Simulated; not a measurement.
Consider the ligand exchange at the Si–O bond: `[Li][O][Si](C)(C)C` + `NN` → `C[Si](C)(C)NN` + `[Li][OH]`.

Program: an electronic-structure code. Geometries: PBE0-D4/def2-TZVP. ΔE: electronic, gas phase. CCSD(T)/CBS is the MP2 limit (def2-TZVPP, def2-QZVPP) plus CCSD(T) − MP2 in def2-TZVPP, frozen cores. This one scheme is used for every species. Functionals use def2-TZVPP. For Li outer-core shells are correlated without core-valence functions, which leaves a few kJ/mol of doubt a bond. One conformer a species, not always the lowest.

`[Li][O][Si](C)(C)C`:

Cartesian coordinates in Å:
```
Li -3.046 -1.180 1.340
O -1.652 -0.640 0.727
Si -0.268 -0.104 0.118
C 1.207 -0.747 1.097
C -0.190 1.778 0.145
C -0.046 -0.655 -1.669
H 1.151 -0.426 2.142
H 2.154 -0.385 0.687
H 1.235 -1.841 1.086
H 0.752 2.150 -0.269
H -1.006 2.210 -0.441
H -0.278 2.157 1.168
H -0.860 -0.279 -2.297
H 0.896 -0.292 -2.091
H -0.047 -1.747 -1.743
```

`NN`:

```xyz
6

N     0.419    0.561    0.242
N    -0.015   -0.720   -0.172
H    -0.231    1.297   -0.014
H     0.509    0.554    1.249
H    -1.026   -0.800   -0.203
H     0.344   -0.891   -1.101
```

`C[Si](C)(C)NN`:

Cartesian coordinates in Å:
```
C -1.754 -0.546 -0.152
Si 0.075 -0.218 0.109
C 0.778 -1.402 1.372
C 0.934 -0.393 -1.546
N 0.355 1.370 0.733
N -0.074 2.554 0.100
H -2.200 0.181 -0.837
H -1.918 -1.537 -0.585
H -2.303 -0.496 0.792
H 1.847 -1.230 1.522
H 0.649 -2.437 1.045
H 0.277 -1.298 2.338
H 2.014 -0.266 -1.442
H 0.574 0.354 -2.260
H 0.746 -1.376 -1.985
H 0.571 1.535 1.701
H 0.477 2.718 -0.733
H -1.049 2.488 -0.173
```

`[Li][OH]`:

```xyz
3

Li    0.766   -0.251    1.099
O    -0.117    0.038   -0.167
H    -0.650    0.213   -0.932
```

```
  level  ΔE (kJ/mol)
    PBE         80.5
LC-ωPBE         83.4
```

Question: What does CCSD(T)/CBS give? (An estimate is asked.)

Answer: The calculation gave: +87.5 kJ/mol. The listed levels differ from it by -7.0, -4.1 kJ/mol.

Largest T1 diagnostic among the species: 0.013.

The D4 term adds −5.6 kJ/mol with B3LYP and −3.4 kJ/mol with PBE0; it sums over pairs of atoms, weighted by their polarisabilities, and B3LYP, whose exchange is more repulsive, gets the larger term. From BLYP to BHLYP (50 % exact exchange), in def2-TZVPP and without D4, ΔE moves by +7.4 kJ/mol. At CCSD(T), def2-SVP lies +7.5 kJ/mol from the extrapolated value and def2-TZVPP +3.7 kJ/mol.

B3LYP here is the variant with VWN-RPA as its local correlation; programs differ in this.

CCSD(T)/CBS has its own doubt, a few kJ/mol and more with outer-core shells, so smaller differences from it don't rank the levels.

Wall-clock times of runs on species here (3 to 18 atoms): LC-wPBE/def2-TZVPP single point (4 runs), 0.71 to 6.5 s each on 2 to 8 threads, plus one NVIDIA H100 GPU for one of the runs; CCSD(T)/def2-SVP single point (4 runs), 0.35 to 16 s each on 2 to 8 threads, plus one NVIDIA H100 GPU for one of the runs; MP2/def2-QZVPP single point, 13 s on one NVIDIA H100 GPU, with 2 threads; CCSD(T)/def2-QZVPP single point (2 runs), 3.2 s to 3.7 min each on 2 threads. They ran on AMD EPYC 7R13 or Arm Neoverse V2 (where recorded). Some hosts and some GPUs were shared with other jobs. The program was a development build.
